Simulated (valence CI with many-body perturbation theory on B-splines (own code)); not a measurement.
**Missing levels of Bk⁷⁴⁺**

Method: relativistic CI+MBPT: five valence electrons over a frozen Dirac-Fock core [Ar], a basis of 7 s, 7 p, 8 d, 6 f, 4 g, 1 h functions for each j, with the one-electron correlation potential Σ1 (screened to all orders), the two-electron term Σ2, the three-electron term Σ3, Breit, model QED; selected single and double excitations, second order for the rest, scaled by the run's own slope (own B-spline code, finite nucleus).

The last digits are not significant, and no measured levels were compared; by estimate large intervals hold to a few tenths of a per cent, small ones and those within an open d or f shell to about a per cent. Excitations out of the core, of the other parity, are not computed and may begin above about 362 eV (a cautious bound); beyond it only levels of the ground parity were kept, without lifetimes. Only levels of the ground parity were solved; by the run's estimate the other parity begins above the list, which can be wrong where configurations are misplaced.

| Level | E (eV) |
| --- | --- |
| (3d3/2^4 3d5/2) J=5/2 | 0.00 |
| (3d3/2^3 3d5/2^2) J=5/2 [a] | ? |
| (3d3/2^3 3d5/2^2) J=11/2 | 251.89 |
| (3d3/2^3 3d5/2^2) J=7/2 [a] | 252.06 |
| (3d3/2^3 3d5/2^2) J=3/2 [a] | 256.29 |
| (3d3/2^3 3d5/2^2) J=9/2 | 261.78 |
| (3d3/2^3 3d5/2^2) J=5/2 [b] | 268.62 |
| (3d3/2^3 3d5/2^2) J=7/2 [b] | ? |
| (3d3/2^3 3d5/2^2) J=1/2 | 277.52 |
| (3d3/2^3 3d5/2^2) J=3/2 [b] | 303.50 |
| (3d3/2^2 3d5/2^3) J=5/2 [a] | 488.35 |
| (3d3/2^2 3d5/2^3) J=11/2 | 499.06 |
| (3d3/2^2 3d5/2^3) J=7/2 [a] | ? |
| (3d3/2^2 3d5/2^3) J=9/2 [a] | 502.63 |
| (3d3/2^2 3d5/2^3) J=13/2 | ? |
| (3d3/2^2 3d5/2^3) J=1/2 [a] | 512.82 |
| (3d3/2^2 3d5/2^3) J=3/2 [a] | 514.05 |
| (3d3/2^2 3d5/2^3) J=5/2 [b] | ? |
| (3d3/2^2 3d5/2^3) J=9/2 [b] | 520.90 |
| (3d3/2^2 3d5/2^3) J=7/2 [b] | ? |

Levels are named by their leading jj configuration (3d3/2^4 stands for four electrons in 3d with j = 3/2), which in mixed levels can hold well under half, so a name can repeat and another be missing. Letters in brackets count levels of one name in rising energy.

(1) The levels stand in rising order. What does the calculation give for the missing energies?

## Answers

(1) (3d3/2^3 3d5/2^2) J=5/2 [a] 237.64; (3d3/2^3 3d5/2^2) J=7/2 [b] 274.11; (3d3/2^2 3d5/2^3) J=7/2 [a] 500.59; (3d3/2^2 3d5/2^3) J=13/2 504.50; (3d3/2^2 3d5/2^3) J=5/2 [b] 514.31; (3d3/2^2 3d5/2^3) J=7/2 [b] 524.07.

The calculation behind this took 39 s (wall time) on one thread of Intel Xeon at 2.3 GHz. The host was shared, so the time is rough.
